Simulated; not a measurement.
Results of a calculation; reference values are marked as such.
A nucleus of charge 86.2 with 86 electrons, 86 electrons, occupied as [Rn]. Code: a radial shooting solver on a logarithmic mesh with Libxc functionals. Model: non-relativistic Kohn-Sham, r2SCAN, spin-unpolarised, spherical densities, point nucleus; meta-GGA in the generalised Kohn-Sham scheme; relativity is left out, which matters for an element this heavy.

Radial electron density D(r) = 4 pi r^2 rho(r):

r (bohr),D(r) (e/bohr)
0.00107,5.516
0.001246,7.253
0.001438,9.357
0.001675,12.18
0.001949,15.74
0.002269,20.19
0.002642,25.66
0.003076,32.28
0.003581,40.11
0.004168,49.15
0.004853,59.26
0.005649,70.11
0.006524,80.61
0.007595,91.20
0.008842,100.4
0.01029,107.2
0.01198,111.0
0.01395,111.3
0.01624,108.9
0.01891,105.2
0.02201,102.9
0.02562,104.7
0.02983,112.4
0.03445,124.9
0.04011,140.7
0.04669,153.6
0.05436,158.4
0.06328,153.1
0.07367,142.0
0.08576,133.6
0.09984,134.8
0.1162,144.4
0.1353,151.3
0.1563,144.7
0.1819,123.4
0.2118,100.9
0.2465,93.15
0.287,101.0
0.3341,108.2
0.389,99.08
0.4528,74.56
0.5272,49.14
0.6137,34.69
0.7145,30.78
0.8251,29.47
0.9606,25.01
1.118,17.92
1.302,11.50
1.516,7.709
1.764,6.078
2.054,5.178
2.391,4.122
2.784,2.850
3.241,1.668
3.743,0.8497
4.357,0.3446
5.072,0.1128
5.905,0.02933
6.874,0.005918
8.003,0.0008988

D(r) has 4 maxima, at r = 0.0131, 0.0539, 0.136, 0.337 bohr, and minima at 0.0225, 0.0907, 0.243 bohr, inside which lie 1.92, 11.41, 30.60 electrons.

The calculation behind this took 0.1 s (wall time) on one thread (processor not recorded).
